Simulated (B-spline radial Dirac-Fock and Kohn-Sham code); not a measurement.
Auger decay of the 3s hole in Sg⁵⁺

System: the Sg⁵⁺ ion, configuration [Rn] 5f14 6d1 (predicted ground configuration).

Calculated with a radial B-spline solver, using independent-particle radiative and Coulomb Auger rates from relativistic LDA hole-state orbitals, with Dirac-Fock energies. Kinetic energies are configuration averages from the vacuum level; the two-hole energies are estimated from single-hole states.

| transition | kinetic energy (eV) | width (meV) | share (%) |
| --- | --- | --- | --- |
| M1-M3N2 | 19.98 | 1010 | 4.7 |
| M1-M2O3 | 20.27 | 415 | 2.0 |
| M1-M4N1 | 518.4 | 576 | 2.7 |
| M1-M3N3 | 561.0 | 422 | 2.0 |
| M1-M5N1 | 860.6 | 756 | 3.6 |
| M1-M3N5 | 999.8 | 598 | 2.8 |
| M1-M3N6 | 1456.9 | 4190 | 19.7 |
| M1-M3N7 | 1484.3 | 4860 | 22.9 |
| M1-M3O6 | 2249.8 | 482 | 2.3 |
| M1-M3O7 | 2253.9 | 544 | 2.6 |

Coster-Kronig rates are the weakest part of this model and often come out 1.5 to 2.5 times too large. The listed channels hold 65 % of the non-radiative rate. Summed by principal shells, of 21.2 eV in all: MMN 71.8 %, MMO 16.8 %, MNN 6.6 %, MNO 2.4 %, MMP 2.0 %, MNP 0.2 %.
